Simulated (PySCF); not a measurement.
Several orderings of computed values.

All species are isolated and taken at one optimised geometry, non-relativistic unless stated. Electronic properties by PySCF.

The conformers computed, where there is a choice (atom-mapped SMILES and torsion angles):
- `[O:1]=[C:2]([CH2:3][O:4][SiH3:5])[SiH2:6][OH:7]`: O1–C2–C3–O4 0°, C2–C3–O4–Si5 0°, O1–C2–Si6–O7 178°, H–O7–Si6–C2 180°
- `[O:1]=[C:2]([OH:3])[SiH2:4][O:5][CH2:6][SiH3:7]`: O1–C2–Si4–O5 -21°, C2–Si4–O5–C6 49°, Si4–O5–C6–Si7 -158°, H–O3–C2–O1 0°
- `[O:1]=[CH:2][SiH2:3][O:4][CH2:5][O:6][SiH3:7]`: O1–C2–Si3–O4 -174°, C2–Si3–O4–C5 -179°, Si3–O4–C5–O6 57°, O4–C5–O6–Si7 65°
- `[O:1]=[C:2]([SiH3:3])[O:4][CH2:5][O:6][SiH3:7]`: O1–C2–O4–C5 -1°, C2–O4–C5–O6 -78°, O4–C5–O6–Si7 71°
- `[N:1]#[C:2][SiH2:3][SiH2:4][CH2:5][Cl:6]`: C2–Si3–Si4–C5 -43°, Si3–Si4–C5–Cl6 -56°
- `[CH2:1]=[CH:2][O:3][Si@H:4]([OH:5])[O:6][SiH3:7]`: C1–C2–O3–Si4 1°, C2–O3–Si4–O5 -58°, O3–Si4–O6–Si7 29°, H–O5–Si4–O3 -161°
- `[N:1]#[C:2][c:3]1[cH:4][n:5][n:6]([CH:7]2[CH2:8][CH2:9]2)[n:10]1`: N5–N6–C7–C8 147°
- `[CH2:1]=[CH:2][c:3]1[n:4][n:5]([CH3:6])[n:7][c:8]1[C:9]#[N:10]`: C1–C2–C3–N4 0°

The conformers of `O[Si@@H]1CC[Si@H](O)O1` and `CC1O[SiH2]O[SiH2]O1` aren't listed.

**Question.** Rank by HOMO energy, highest first (B3LYP/def2-SVPD at GFN2-xTB geometries).
A. `O[Si@@H]1CC[Si@H](O)O1`
B. `O=C(CO[SiH3])[SiH2]O`
C. `[SiH3]CO[SiH2]C(O)=O`
D. `O=C[SiH2]OCO[SiH3]`
E. `Cc1nn([SiH3])cp1`

**Answer.** E (-6.59 eV), D (-6.91 eV), B (-7.05 eV), C (-7.60 eV), A (-7.80 eV).

**Question.** Rank by dipole moment, lowest first (B3LYP/def2-SVPD at GFN2-xTB geometries).
A. `O=C([SiH3])OCO[SiH3]`
B. `C(#N)[SiH2][SiH2]CCl`
C. `Cc1nn([SiH3])cp1`
D. `N#C[C@@]1(F)C(F)=C1Cl`
E. `C=CO[Si@H](O)O[SiH3]`

**Answer.** E (0.90 D), A (1.57 D), C (1.82 D), D (3.19 D), B (4.00 D).

**Question.** Rank by electronic spatial extent ⟨r²⟩ about the centre of nuclear charge, lowest first (B3LYP/def2-SVPD at GFN2-xTB geometries).
A. `[SiH2]([SiH2]CCl)C#N`
B. `CC#C/C=C1C=C\1C`
C. `N#CC1=NN(C2CC2)N=C1`
D. `C=Cc1nn(C)nc1C#N`
E. `O=C[SiH2]OCO[SiH3]`
F. `O([Si@@H](O)OC=C)[SiH3]`
G. `[C@]1(C#N)(C(=C1F)Cl)F`

**Answer.** G (1117 bohr²), A (1266 bohr²), F (1416 bohr²), D (1480 bohr²), C (1528 bohr²), E (1580 bohr²), B (1606 bohr²).

**Question.** By how much do the two ends of that ranking differ?

**Answer.** By 489 bohr², between `CC#C/C=C1C=C\1C` and `N#C[C@@]1(F)C(F)=C1Cl`.

**Question.** Rank by smallest rotational constant, highest first (GFN2-xTB).
A. `O=C(CO[SiH3])[SiH2]O`
B. `O=C(O)[SiH2]OC[SiH3]`
C. `C=CO[Si@H](O)O[SiH3]`
D. `N#C[C@@]1(F)C(F)=C1Cl`
E. `N#C[SiH2][SiH2]CCl`
F. `O=C([SiH3])OCO[SiH3]`

**Answer.** D (1.024 GHz), E (0.951 GHz), F (0.881 GHz), C (0.821 GHz), A (0.759 GHz), B (0.702 GHz).

**Question.** Give the two extremes of that set in cm⁻¹.

**Answer.** `O=C(O)[SiH2]OC[SiH3]`: 0.0234 cm⁻¹; `N#C[C@@]1(F)C(F)=C1Cl`: 0.0342 cm⁻¹.

**Question.** Rank by lowest triplet excitation (Tamm–Dancoff), highest first (TDA B3LYP/def2-SVPD at GFN2-xTB geometries).
A. `O([SiH2]C(=O)O)C[SiH3]`
B. `C(O[SiH2]C=O)O[SiH3]`
C. `CC1O[SiH2]O[SiH2]O1`
D. `O[Si@@H]1CC[Si@H](O)O1`
E. `[SiH2](C#N)[SiH2]CCl`

**Answer.** D (6.73 eV), C (6.51 eV), E (5.79 eV), A (4.31 eV), B (2.52 eV).

**Question.** By how much do the two ends of that ranking differ?

**Answer.** By 4.21 eV, between `O[Si@@H]1CC[Si@H](O)O1` and `O=C[SiH2]OCO[SiH3]`.

**Question.** Rank by static isotropic polarisability, lowest first (B3LYP/def2-SVPD at GFN2-xTB geometries).
A. `CC#C/C=C1C=C\1C`
B. `C1C[Si@@H](O[Si@@H]1O)O`
C. `O=C(CO[SiH3])[SiH2]O`
D. `C=CO[Si@H](O)O[SiH3]`

**Answer.** B (77.8 au), D (83.5 au), C (87.1 au), A (102.8 au).

**Question.** Give the two extremes of that set as polarisability volumes in Å³.

**Answer.** `O[Si@@H]1CC[Si@H](O)O1`: 11.54 Å³; `CC#C/C=C1C=C\1C`: 15.23 Å³.

Time and hardware: 13 timed runs behind this (TDDFT B3LYP/def2-SVPD; inputs of 8 to 16 atoms) took 14 to 78 s of wall time each (median 49 s), on one thread of various AMD EPYC, Arm Neoverse and Intel Xeon processors (where recorded). Some hosts were shared with other jobs, which can slow a run.
